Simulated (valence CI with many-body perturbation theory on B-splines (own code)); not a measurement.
Ra73+: magnetic and hyperfine properties of the levels

Computed by valence CI with perturbative core correlation (CI+MBPT): five valence electrons over a frozen Dirac-Fock core [Ne], a basis of 11 s, 11 p, 10 d, 8 f, 5 g, 2 h functions for each j, with the one-electron correlation potential Σ1 (screened to all orders), the two-electron term Σ2, the three-electron term Σ3, Breit, model QED; selected single and double excitations, second order for the rest, scaled by the run's own slope (own B-spline code, finite nucleus).

The last digits are not significant, and no measured levels were compared; by estimate large intervals hold to a few tenths of a per cent, small ones and those within an open d or f shell to about a per cent. Among the levels kept, up to 3300 cm⁻¹ of a level comes from second order outside the variational space, and about a tenth of that is noise between levels of different J, which matters for small intervals.

A/g_I is the dipole constant over the nuclear g factor μ/I (μ in nuclear magnetons, uniformly magnetised nucleus), B/Q the quadrupole constant per barn. Both hold the static response of the core; the bare values leave it out. Large factors of s and p1/2 electrons are usually good to 5 to 10 %; those of open d and f shells near neutrality can be off by tens of per cent, and small factors of p3/2, d and f electrons come from cancelling terms and can be off by a factor of two or in sign, in half-filled shells by more. B is blank for J = 1/2, where it vanishes, and for nearly pure S terms. Energies count from the lowest level.

Levels are named by their leading jj configuration (3d3/2^4 stands for four electrons in 3d with j = 3/2), which in mixed levels can hold well under half, so a name can repeat and another be missing. Letters in brackets count levels of one name in rising energy.

```tsv
Level	E (× 10³ cm⁻¹)	g	A/g_I (MHz)	A/g_I bare	B/Q (MHz/b)	B/Q bare
(3s^2 3p1/2^2 3p3/2) J=3/2	0.00	1.324	388000	386000	802000	794000
(3s^2 3p1/2^2 3d3/2) J=3/2	2318.6	0.774	210000	217000	143000	146000
(3s^2 3p1/2^2 3d5/2) J=5/2	3921.4	1.185	81800	86600	132000	135000
(3s^2 3p1/2 3p3/2^2) J=3/2	6540.1	1.449	-485000	-472000	35600	35200
(3s^2 3p1/2 3p3/2^2) J=5/2	6652.6	1.179	1270000	1260000	-1380	-1350
(3s^2 3p1/2 3p3/2^2) J=1/2	6809.8	0.637	4790000	4710000		
(3s 3p1/2^2 3p3/2^2) J=5/2	8418.2	1.441	2890000	2850000	105000	104000
(3s 3p1/2^2 3p3/2^2) J=3/2	8680.3	1.127	-1530000	-1500000	-61700	-60700
(3s 3p1/2^2 3p3/2^2) J=1/2	8729.4	1.924	1.18e+07	1.16e+07		
(3s^2 3p1/2 3p3/2 3d3/2) J=5/2 [a]	8824.0	0.955	948000	939000	-64100	-61000
(3s^2 3p1/2 3p3/2 3d3/2) J=1/2 [a]	8863.3	0.272	1750000	1740000		
(3s^2 3p1/2 3p3/2 3d3/2) J=3/2 [a]	8874.7	0.906	951000	943000	-451000	-446000
(3s^2 3p1/2 3p3/2 3d3/2) J=7/2	8943.8	1.002	940000	931000	923000	917000
(3s^2 3p1/2 3p3/2 3d3/2) J=5/2 [b]	9257.4	1.136	21900	28700	848000	840000
(3s^2 3p1/2 3p3/2 3d3/2) J=1/2 [b]	9383.4	1.656	3620000	3560000		
(3s^2 3p1/2 3p3/2 3d3/2) J=3/2 [b]	9410.1	1.198	-497000	-481000	37300	35100
(3s^2 3p1/2 3p3/2 3d5/2) J=7/2 [a]	10288	1.296	-310000	-300000	878000	873000
(3s^2 3p1/2 3p3/2 3d5/2) J=9/2	10413	1.170	707000	701000	923000	918000
(3s^2 3p1/2 3p3/2 3d5/2) J=3/2 [a]	10426	1.312	-821000	-800000	-309000	-304000
(3s^2 3p1/2 3p3/2 3d5/2) J=5/2 [a]	10460	1.100	938000	928000	-578000	-570000
(3s^2 3p1/2 3p3/2 3d5/2) J=5/2 [b]	10632	1.284	-315000	-304000	-8890	-6960
(3s^2 3p1/2 3p3/2 3d5/2) J=7/2 [b]	10663	1.126	829000	821000	-54100	-50600
(3s 3p1/2^2 3p3/2 3d3/2) J=5/2 [a]	10701	1.235	2340000	2300000	251000	247000
(3s 3p1/2^2 3p3/2 3d3/2) J=3/2 [a]	10720	1.216	980000	970000	27300	24400
(3s 3p1/2^2 3p3/2 3d3/2) J=1/2 [a]	10749	2.279	7000000	6880000		
(3s^2 3p1/2 3p3/2 3d5/2) J=3/2 [b]	10751	0.931	1480000	1460000	76100	76400
(3s^2 3p1/2 3p3/2 3d5/2) J=1/2	10784	1.218	-1560000	-1520000		
(3s 3p1/2^2 3p3/2 3d3/2) J=7/2	10815	1.210	2180000	2150000	908000	903000
(3s 3p1/2^2 3p3/2 3d3/2) J=3/2 [b]	10985	1.007	1340000	1330000	-395000	-391000
(3s 3p1/2^2 3p3/2 3d3/2) J=5/2 [b]	11059	0.839	-303000	-289000	376000	375000
(3s 3p1/2^2 3p3/2 3d3/2) J=1/2 [b]	11126	0.545	2470000	2430000		
(3s^2 3p1/2 3d3/2^2) J=5/2	11322	0.821	420000	421000	243000	243000
(3s^2 3p1/2 3d3/2^2) J=1/2	11744	0.631	4720000	4650000		
(3s^2 3p1/2 3d3/2^2) J=3/2	11789	0.799	-716000	-693000	-63300	-62200
(3s 3p1/2^2 3p3/2 3d5/2) J=9/2	12160	1.326	1690000	1670000	920000	914000
(3s 3p1/2^2 3p3/2 3d5/2) J=5/2 [a]	12338	1.356	2560000	2520000	-440000	-434000
(3s 3p1/2^2 3p3/2 3d5/2) J=7/2 [a]	12405	1.264	1110000	1100000	399000	398000
(3s 3p1/2^2 3p3/2 3d5/2) J=3/2 [a]	12446	1.112	-1560000	-1520000	-444000	-439000
(3s 3p1/2^2 3p3/2 3d5/2) J=7/2 [b]	12560	1.171	-278000	-264000	406000	406000
(3s 3p1/2^2 3p3/2 3d5/2) J=1/2	12673	0.729	-4550000	-4460000
```

Run time: the run behind this took 2.3 min of wall time on one thread of Intel Xeon Platinum 8559C (Emerald Rapids). The host was shared with other jobs.
